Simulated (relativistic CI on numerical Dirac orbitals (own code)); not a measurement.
Radial Dirac CI calculation of Te²⁵⁺.

Command:

```sh
python run_levels.py task.json out
```

Input:

```
atom Te  Z=52  charge=25  electrons=27
nucleus A=130  rms_radius_fm=4.7423
hamiltonian dirac-coulomb  breit=on  qed=on  c_scale=1
orbitals kli  potential=per-configuration
slater_scale 1
correlation none
mixing on
grid step=0.0125 r_max=4.4
scf mixing=0.4 start=green max_iterations=150 tolerance=0.0001 node_fill=0.05
configurations
  [Ar] 3d9
  [Ne] 3s2 3p5 3d10
end
```

Output:

```
SCF 1: [Ar] 3d9
 iter      energy (Ha)   residual   last orbital (Ha)
    1     -6380.416256   5.49e+00    -89.05717
    2     -6450.374695   3.00e+00    -69.88232
    3     -6478.097141   2.19e-01    -50.61087
    4     -6478.368464   1.58e-01    -51.80494
    5     -6478.435583   4.68e-03    -50.90145
    6     -6478.435548   1.27e-03    -50.88020
    7     -6478.435523   2.65e-05    -50.87150
SCF 2: [Ne] 3s2 3p5 3d10
 iter      energy (Ha)   residual   last orbital (Ha)
    1     -6368.589325   5.53e+00    -89.05717
    2     -6440.375525   3.01e+00    -69.72890
    3     -6468.631333   2.27e-01    -50.40070
    4     -6468.937771   1.57e-01    -51.61015
    5     -6469.004255   4.61e-03    -50.69141
    6     -6469.004218   1.40e-03    -50.67160
    7     -6469.004184   4.10e-05    -50.66238
orbital energies (Ha): 2s -210.2897  2p1/2 -199.1897  2p3/2 -189.0761  3s -65.6021  3p1/2 -61.0854  3p3/2 -59.0821  3d3/2 -51.3034  3d5/2 -50.8715
configuration averages (Ha): Dirac-Coulomb, Breit, QED
  3p6 3d9                      -6478.435523    4.918245    3.362427
  3p5 3d10                     -6469.004185    4.883739    3.359767
levels: no., configuration, term, J, E (cm-1), weight
   1 3p6 3d9                2D   5/2              0.0  1.00
   2 3p6 3d9                2D   3/2          89210.3  1.00
   3 3p5 3d10               2P*  3/2        1952272.1  1.00
   4 3p5 3d10               2P*  1/2        2387829.3  1.00
lowest total energy -6470.317440 Ha
end: converged
```

Against the reference input this run has: SCF tolerance 0.0001. The reference run ends at -6470.317438 Ha with Breit and QED terms.
